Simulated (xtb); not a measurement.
xtb input (GFN2-xTB):

```bash
xtb mol.xyz --gfn 2 --sp --chrg 0 --uhf 0
```
mol.xyz:
```
6

S     -0.00363453    -0.14274570    -1.42474196
H      0.98044135     0.77796694    -1.50922476
H     -0.97661241     0.79001560    -1.50559534
S      0.00497619     0.14272871     1.42473961
H      0.96571839    -0.80260516     1.50581212
H     -0.99101385    -0.76510562     1.50904562
```

Output:

```
           -------------------------------------------------
          |                Calculation Setup                |
           -------------------------------------------------

molecular fragmentation (1/2 indicates fragments):
111222
# atoms in fragment 1/2:     3     3
 fragment masses (1/2) :       34.08       34.08
CMA distance (Bohr)    :   5.413
constraining FC (au)   :  0.0500

           -------------------------------------------------
          |                 G F N 2 - x T B                 |
           -------------------------------------------------

        Reference                      10.1021/acs.jctc.8b01176
      * Hamiltonian:
        H0-scaling (s, p, d)           1.850000    2.230000    2.230000
        zeta-weighting                 0.500000
      * Dispersion:
        s8                             2.700000
        a1                             0.520000
        a2                             5.000000
        s9                             5.000000
      * Repulsion:
        kExp                           1.500000    1.000000
        rExp                           1.000000
      * Coulomb:
        alpha                          2.000000
        third order                    shell-resolved
        anisotropic                    true
        a3                             3.000000
        a5                             4.000000
        cn-shift                       1.200000
        cn-exp                         4.000000
        max-rad                        5.000000

          ...................................................
          :                      SETUP                      :
          :.................................................:
          :  # basis functions                  24          :
          :  # atomic orbitals                  22          :
          :  # shells                           10          :
          :  # electrons                        16          :
          :  max. iterations                   250          :
          :  Hamiltonian                  GFN2-xTB          :
          :  restarted?                      false          :
          :  GBSA solvation                  false          :
          :  PC potential                    false          :
          :  electronic temp.          300.0000000     K    :
          :  accuracy                    1.0000000          :
          :  -> integral cutoff          0.2500000E+02      :
          :  -> integral neglect         0.1000000E-07      :
          :  -> SCF convergence          0.1000000E-05 Eh   :
          :  -> wf. convergence          0.1000000E-03 e    :
          :  Broyden damping             0.4000000          :
          :  net charge                          0          :
          :  unpaired electrons                  0          :
          ...................................................

 iter      E             dE          RMSdq      gap      omega  full diag
   1     -8.5332415 -0.853324E+01  0.409E+00    4.74       0.0  T
   2     -8.5348354 -0.159380E-02  0.213E+00    4.51       1.0  T
   3     -8.5352508 -0.415487E-03  0.313E-01    4.27       1.0  T
   4     -8.5352677 -0.168202E-04  0.983E-02    4.28       1.0  T
   5     -8.5352719 -0.426866E-05  0.375E-02    4.28       1.1  T
   6     -8.5352719  0.681522E-07  0.230E-02    4.28       1.8  T
   7     -8.5352721 -0.214094E-06  0.110E-03    4.28      37.2  T
   8     -8.5352721 -0.137488E-09  0.289E-04    4.28     141.1  T
   9     -8.5352721 -0.394831E-10  0.678E-05    4.28     602.4  T

   *** convergence criteria satisfied after 9 iterations ***

         #    Occupation            Energy/Eh            Energy/eV
      -------------------------------------------------------------
         1        2.0000           -0.7228786             -19.6705
         2        2.0000           -0.7109920             -19.3471
         3        2.0000           -0.5055457             -13.7566
         4        2.0000           -0.4997605             -13.5992
         5        2.0000           -0.4882747             -13.2866
         6        2.0000           -0.4829189             -13.1409
         7        2.0000           -0.4129595             -11.2372
         8        2.0000           -0.3613672              -9.8333 (HOMO)
         9                         -0.2041473              -5.5551 (LUMO)
        10                         -0.2007683              -5.4632
        11                         -0.1273032              -3.4641
        12                         -0.1045553              -2.8451
        13                         -0.0329218              -0.8958
       ...                                ...                  ...
        22                          0.5786117              15.7448
      -------------------------------------------------------------
                  HL-Gap            0.1572200 Eh            4.2782 eV
             Fermi-level           -0.2827572 Eh           -7.6942 eV

 SCC (total)                   0 d,  0 h,  0 min,  0.003 sec
 SCC setup                      ...        0 min,  0.000 sec (  2.606%)
 Dispersion                     ...        0 min,  0.000 sec (  0.958%)
 classical contributions        ...        0 min,  0.000 sec (  0.584%)
 integral evaluation            ...        0 min,  0.000 sec ( 14.345%)
 iterations                     ...        0 min,  0.002 sec ( 59.165%)
 molecular gradient             ...        0 min,  0.001 sec ( 19.241%)
 printout                       ...        0 min,  0.000 sec (  2.849%)

         :::::::::::::::::::::::::::::::::::::::::::::::::::::
         ::                     SUMMARY                     ::
         :::::::::::::::::::::::::::::::::::::::::::::::::::::
         :: total energy              -8.502562383191 Eh    ::
         :: gradient norm              0.045084491814 Eh/a0 ::
         :: HOMO-LUMO gap              4.278172804298 eV    ::
         ::.................................................::
         :: SCC energy                -8.535271619536 Eh    ::
         :: -> isotropic ES            0.010315833373 Eh    ::
         :: -> anisotropic ES          0.000913900467 Eh    ::
         :: -> anisotropic XC          0.002966489958 Eh    ::
         :: -> dispersion             -0.002268589012 Eh    ::
         :: repulsion energy           0.032709236345 Eh    ::
         :: add. restraining           0.000000000000 Eh    ::
         :: total charge              -0.000000000000 e     ::
         :::::::::::::::::::::::::::::::::::::::::::::::::::::

           -------------------------------------------------
          |                Property Printout                |
           -------------------------------------------------

    * Orbital Energies and Occupations

         #    Occupation            Energy/Eh            Energy/eV
      -------------------------------------------------------------
         1        2.0000           -0.7228786             -19.6705
         2        2.0000           -0.7109920             -19.3471
         3        2.0000           -0.5055457             -13.7566
         4        2.0000           -0.4997605             -13.5992
         5        2.0000           -0.4882747             -13.2866
         6        2.0000           -0.4829189             -13.1409
         7        2.0000           -0.4129595             -11.2372
         8        2.0000           -0.3613672              -9.8333 (HOMO)
         9                         -0.2041473              -5.5551 (LUMO)
        10                         -0.2007683              -5.4632
        11                         -0.1273032              -3.4641
        12                         -0.1045553              -2.8451
        13                         -0.0329218              -0.8958
Note: The following floating-point exceptions are signalling: IEEE_UNDERFLOW_FLAG IEEE_DENORMAL
normal termination of xtb
        14                         -0.0310335              -0.8445
        15                         -0.0242523              -0.6599
        16                         -0.0201971              -0.5496
        17                         -0.0129833              -0.3533
        18                         -0.0093233              -0.2537
        19                          0.2638740               7.1804
       ...                                ...                  ...
        22                          0.5786117              15.7448
      -------------------------------------------------------------
                  HL-Gap            0.1572200 Eh            4.2782 eV
             Fermi-level           -0.2827572 Eh           -7.6942 eV

     #   Z          covCN         q      C6AA      α(0)
     1  16 S        2.125    -0.339   155.871    21.013
     2   1 H        0.922     0.170     1.267     1.760
     3   1 H        0.922     0.170     1.267     1.760
     4  16 S        2.125    -0.339   155.871    21.013
     5   1 H        0.922     0.170     1.267     1.760
     6   1 H        0.922     0.170     1.267     1.760

 Mol. C6AA /au·bohr⁶  :        868.206778
 Mol. C8AA /au·bohr⁸  :      36252.456186
 Mol. α(0) /au        :         49.066393

Wiberg/Mayer (AO) data.
largest (>0.10) Wiberg bond orders for each atom

 ---------------------------------------------------------------------------
     #   Z sym  total        # sym  WBO       # sym  WBO       # sym  WBO
 ---------------------------------------------------------------------------
     1  16 S    1.970 --     3 H    0.968     2 H    0.968
     2   1 H    0.971 --     1 S    0.968
     3   1 H    0.971 --     1 S    0.968
     4  16 S    1.970 --     6 H    0.968     5 H    0.968
     5   1 H    0.971 --     4 S    0.968
     6   1 H    0.971 --     4 S    0.968
 ---------------------------------------------------------------------------

Topologies differ in total number of bonds
Writing topology from bond orders to xtbtopo.mol

molecular dipole:
                 x           y           z       tot (Debye)
 q only:       -0.007       0.000       0.000
   full:       -0.009       0.000       0.000       0.022
molecular quadrupole (traceless):
                xx          xy          yy          xz          yz          zz
 q only:        1.306      -0.026      -0.013      -0.068      -5.034      -1.293
  q+dip:        2.290      -0.035       0.498      -0.097      -6.996      -2.789
   full:        3.071      -0.041       0.817      -0.102      -7.097      -3.888

           -------------------------------------------------
          | TOTAL ENERGY               -8.502562383191 Eh   |
          | GRADIENT NORM               0.045084491814 Eh/α |
          | HOMO-LUMO GAP               4.278172804298 eV   |
           -------------------------------------------------

------------------------------------------------------------------------
------------------------------------------------------------------------
 total:
 SCF:
```

This state (charge 0, singlet) is run at the relaxed geometry of the species with charge 1 and multiplicity 2.
